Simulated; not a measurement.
Question: The mean radii <r> (bohr) of the occupied orbitals of an atom or ion are listed with their occupations. Method: Dirac Kohn-Sham, relativistic LDA (MacDonald-Vosko exchange, VWN5 correlation), spin-unpolarised, spherical densities, finite nucleus; Fermi nuclear charge, rms radius of each element as measured or else 0.836 A^(1/3) + 0.57 fm; computed with a radial shooting solver on a logarithmic mesh with Libxc functionals.

orbital  occ.      <r>
1s1/2       2  0.01169
2s1/2       2  0.04788
2p1/2       2  0.03809
2p3/2       4  0.04952
3s1/2       2   0.1211
3p1/2       2   0.1123
3p3/2       4   0.1304
3d3/2       4   0.1108

Name the element and its charge. Open shells, if any, fill j = l - 1/2 first.

Answer: Z = 102, nobelium, charge +80: No80+ in [Ar] 3d4. The 1s radius gives Z: for a bare nucleus <r> = (2 gamma + 1)/(2Z) with gamma = sqrt(1 - (Z/c)^2), 0.01145 bohr for Z = 102, and screening makes it slightly larger (0.01169 here). The occupations add up to 22, and the charge is Z minus that.

The run behind this took 0.05 s on one thread (processor not recorded).
